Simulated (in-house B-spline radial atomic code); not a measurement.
## Response and correlation of Fr+

Closed shell [Xe] 4f14 5d10 6s2 6p6. Computed with an all-electron radial atomic-structure program (B-spline basis): Dirac-Hartree-Fock, relativistic RPA (time-dependent Dirac-Hartree-Fock) for the response and second-order many-body perturbation theory for correlation, no-pair Dirac-Coulomb Hamiltonian, finite nucleus.

Command:
```bash
python run_mb.py task.json out
```
Settings (nuclear radius in fm, box in bohr, cutoff in hartree):
```
basis_form          2
Z                   87
core_configuration  [Xe] 4f14 5d10 6s2 6p6
rms_radius          5.6951
mass_number         223
speed_of_light      137.036
box_radius          25.846
lmax                7
intervals           65
virtual_cutoff      189225.0
```

Time taken, with all properties: 52 s on 1 thread of Arm Neoverse N1, on a shared host.

| multipole (bohr³, bohr⁵, bohr⁷) | uncoupled | coupled RPA |
| --- | --- | --- |
| dipole | 21.559 | 20.404 |
| quadrupole | 98.649 | 125.4 |
| octupole | 1188.9 | ? |

Problem. What is the coupled octupole polarisability?

Solution. 1661.1 atomic units, +40 % against the uncoupled value.

Problem. Which subshells carry the dipole polarisability?

Solution. 6p3/2 80.8 %, 6p1/2 17.5 %, 5d5/2 1.0 %.

Problem. What does the dipole shielding factor come to?

Solution. The dipole shielding factor is 0.991, against the exact N/Z = 86/87 = 0.989 of the non-relativistic theorem.

Dipole polarisability at imaginary frequency:

```csv
u (Eh),α(iu) (bohr³)
0,20.4
0.0566,20.21
0.141,19.29
0.283,16.68
0.424,13.83
0.566,11.32
0.849,7.771
1.13,5.639
1.41,4.307
1.98,2.791
2.83,1.735
4.24,0.9823
5.66,0.6382
8.49,0.3392
14.1,0.1518
28.3,0.05012
```

Problem. What dispersion coefficients follow for two such ions (the dispersion part alone)?

Solution. C6 = (3/π)∫α(iu)²du = 208.4 hartree·bohr⁶ and C8 = 6737 hartree·bohr⁸.

Lowest J = 1 odd-parity excitations:

```csv
energy (eV),oscillator strength,leading channel,weight
10.952,0.228,6p3/2 → s1/2,0.803
11.87,0.228,6p3/2 → d3/2,0.628
13.851,1.88,6p3/2 → d5/2,0.696
15.862,0.0522,6p3/2 → s1/2,0.873
16.153,0.186,6p1/2 → s1/2,0.864
16.33,0.00209,6p3/2 → d3/2,0.662
16.72,0.13,6p3/2 → d5/2,0.619
17.728,0.029,6p3/2 → s1/2,0.982
```

Second-order correlation energy by the highest angular momentum of the excited pair (hartree): s -0.03682, p -0.3069, d -0.9248, f -1.935, g -1.58, h -0.5733, i -0.2641, k -0.1329.

Problem. What is the second-order correlation energy at the partial-wave limit?

Solution. The listed waves sum to -5.7539 hartree; extrapolating the increments as (l + 1/2)⁻⁴ gives -6.0255 hartree, -1.91 eV per electron.
